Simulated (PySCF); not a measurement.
Gas-phase reaction: 2 GaH + NH₃ + Cl₂ = GaCl₂NH₂ + GaH₃. Level: ωB97M-V/def2-TZVP†; standard pressure 1 bar.

Energies from PySCF, thermal terms from the rigid-rotor harmonic-oscillator model, ideal gas at 1 bar. † marks an energy on the PBE0/def2-TZVP geometry and frequencies. All species are closed-shell singlets. Ga: all electrons, no relativistic terms. GaH, GaCl₂NH₂, GaH₃: computed as isolated molecules; such fragments, hydroxides, amides, oligomers or adducts are transient or little studied in the gas. The harmonic model lacks anharmonicity and excited electronic states, which grow with temperature; levels with a mode under 35 cm⁻¹ are left out. Soft modes under 120 cm⁻¹ make the harmonic entropy rough for GaCl₂NH₂.

| T (K) | 1000/T (1/K) | log10 K |
|---|---|---|
| 1200 | 0.8333 | 12.86 |
| 1400 | 0.7143 | ? |
| 1600 | 0.6250 | 6.77 |
| 1800 | 0.5556 | 4.77 |
| 2000 | 0.5000 | 3.18 |
| 2500 | 0.4000 | 0.35 |

Problem. Fit log10 K = a + b·(1000/T) to the five rows, get the mean ΔH° and ΔS°, and predict log10 K at 1400 K.

Solution. Means: 1000/T = 0.5828, log10 K = 5.586. Sums of products about the means: Sxy = 3.05065, Sxx = 0.105543, so b = Sxy/Sxx = 28.90 and a = 5.586 − (28.90)×0.5828 = -11.26.
ΔH° = −R ln 10 × 1000 K × b = −19.145 × (28.90) = -553 kJ; ΔS° = R ln 10 × a = -216 J/K. The run's own values go from -564 kJ and -224 J/K at 1200 K to -535 kJ and -207 J/K at 2500 K.
Prediction at 1400 K: -11.26 + (28.90)×0.7143 = 9.38. The computed value is 9.37, 0.01 from the line.
For scale, ΔH°(298 K) is -581 kJ at this level, -615 kJ at ωB97X-V/def2-TZVP†, and runs from -684 to -478 kJ over the 20 levels computed.
